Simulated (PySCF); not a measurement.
B(F)(Me)2(OH2) (C₂H₈BFO), SMILES B(C)(F)C.O (of its parts, which are bonded in the computed structure), neutral, multiplicity 1. Heavy atoms are numbered as in [B:1]([F:2])([CH3:3])[CH3:7].[OH2:11]. Hydrogens are named by the atom that carries them.

Geometry: B3LYP-D3(BJ)/def2-SVP. The structure was generated by enumeration; whether it is a known compound was not checked.

Method: PBE/pcSseg-1 (PySCF).

GIAO shieldings, no solvent; atoms alike by connectivity are averaged. δ = σ(ref) − σ: ¹¹B against BF3 (σ = 83.9 ppm); ¹⁹F against CFCl3 (σ = 133.6 ppm); ¹³C against TMS (σ = 182.0 ppm); ¹H against TMS (σ = 31.49 ppm); ¹⁷O against H2O (σ = 334.3 ppm), references at their B3LYP-D3(BJ)/def2-TZVP geometries, non-relativistic.

Problem. Estimate the chemical shifts. (Estimate from the structure and the level; the computed values follow.)

Solution. 
```json
[
 {"nucleus": "¹¹B", "atoms": "B1", "count": "1", "δ (ppm)": "18.0"},
 {"nucleus": "¹⁹F", "atoms": "F2", "count": "1", "δ (ppm)": "-138.7"},
 {"nucleus": "¹³C", "atoms": "C3 (CH3)", "count": "2", "δ (ppm)": "6.7"},
 {"nucleus": "¹H", "atoms": "H on O11", "count": "2", "δ (ppm)": "2.26"},
 {"nucleus": "¹H", "atoms": "H on C3", "count": "6", "δ (ppm)": "0.33"},
 {"nucleus": "¹⁷O", "atoms": "O11 (OH2)", "count": "1", "δ (ppm)": "91.9"}
]
```
